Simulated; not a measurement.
Program: an electronic-structure code. Geometries: PBE0-D4/def2-TZVP. ΔE: electronic, gas phase. CCSD(T)/CBS adds triple-zeta CCSD(T) − MP2 to the extrapolated MP2 energy (def2 sets, frozen cores). Functionals use def2-TZVPP. B3LYP here is the variant with VWN-RPA as its local correlation; programs differ in this. For Se outer-core shells are correlated without core-valence functions, which leaves a few kJ/mol of doubt a bond. Scalar relativity is left out up to krypton. Each species was taken in one conformer, which may not be the lowest.

Reaction (ligand exchange at the Si–Se bond): `CO[SiH](F)[Se]C` + `S[SiH2]Cl` → `CO[SiH](F)S[SiH2]Cl` + `C[SeH]`

`CO[SiH](F)[Se]C`:

Cartesian coordinates in Å:
```
C 0.918 1.351 1.992
O -0.384 0.913 1.665
Si -0.853 0.296 0.241
F -2.413 0.033 0.389
Se 0.298 -1.591 -0.193
C -0.120 -1.648 -2.107
H 1.200 2.228 1.400
H 0.924 1.625 3.047
H 1.658 0.562 1.825
H -0.692 1.238 -0.894
H -1.123 -2.039 -2.259
H -0.026 -0.655 -2.543
H 0.611 -2.313 -2.562
```

`S[SiH2]Cl`:

```xyz
6

S     0.164   -0.441   -1.639
Si   -0.272    0.308    0.296
Cl    1.400    0.943    1.305
H     0.771   -1.550   -1.183
H    -0.904   -0.729    1.141
H    -1.159    1.470    0.080
```

`CO[SiH](F)S[SiH2]Cl`:

```xyz
13

C    -0.518   -1.092   -2.446
O    -0.869   -1.322   -1.096
Si   -0.133   -0.759    0.225
F     1.299   -1.437    0.400
S     0.153    1.343    0.016
Si    0.622    1.764    2.045
Cl   -1.064    2.144    3.149
H    -1.272   -1.569   -3.072
H    -0.499   -0.021   -2.671
H     0.460   -1.523   -2.675
H    -0.942   -1.118    1.399
H     1.305    0.609    2.668
H     1.458    2.982    2.056
```

`C[SeH]`:

Z-matrix (Å, degrees):
```
C
Se 1 1.949
H 1 1.088 2 110.6
H 1 1.087 2 110.6 3 -123.3
H 1 1.089 2 106.0 3 118.4
H 2 1.468 1 95.4 3 61.7
```

```tsv
level	ΔE (kJ/mol)	difference from CCSD(T)/CBS
B3LYP-D4	-9.8	-2.1
ωB97X-V	-10.7	-3.0
ωB97M-V	-10.7	-3.0
PBE	-6.0	1.7
r2SCAN	-9.0	-1.3
PBE0	-7.2	0.5
B3LYP	-6.3	1.4
HF/def2-TZVPP	-8.7	-1.0
MP2/def2-TZVPP	-9.6	-1.9
SCS-MP2/def2-TZVPP	-9.5	-1.8
CCSD/def2-TZVPP	-8.7	-1.0
CCSD(T)/def2-TZVPP	-9.2	-1.5
HF/def2-QZVPP	-8.9	-1.2
MP2/def2-QZVPP	-8.8	-1.1
SCS-MP2/def2-QZVPP	-9.0	-1.3
MP2/CBS(def2)	-8.1	-0.4
CCSD(T)/CBS	-7.7	0
```

Largest T1 diagnostic among the species: 0.011.

The D4 term adds −3.5 kJ/mol with B3LYP and −2.1 kJ/mol with PBE0; it sums over pairs of atoms, weighted by their polarisabilities, and B3LYP, whose exchange is more repulsive, gets the larger term.

CCSD(T)/CBS has its own doubt, a few kJ/mol and more with outer-core shells, so smaller differences from it don't rank the levels.

Wall-clock times of runs on species here (6 to 13 atoms): PBE0-D4/def2-TZVPP single point (4 runs), 1.5 to 8.5 s each on 2 threads, plus one NVIDIA H100 GPU for 2 of the runs; B97M-V/def2-TZVPP single point (2 runs), 4.5 to 6.5 s each on 2 threads; wB97X-V/def2-TZVPP single point (4 runs), 3.9 to 6 s each on 2 threads, plus one NVIDIA H100 GPU for 2 of the runs; MP2/def2-QZVPP single point (4 runs), 8 to 9.5 s each on 2 threads, plus one NVIDIA H100 GPU for 2 of the runs; CCSD(T)/def2-TZVPP single point (4 runs), 12 to 34 s each on 2 threads, plus one NVIDIA H100 GPU for 2 of the runs; PBE0-D4/def2-TZVP relaxation (4 runs), 9.5 s to 2.8 min each on 2 threads, plus one NVIDIA H100 GPU for 2 of the runs. The processor was AMD EPYC 7R13 (where recorded). Some hosts and some GPUs were shared with other jobs. The program was a development build.
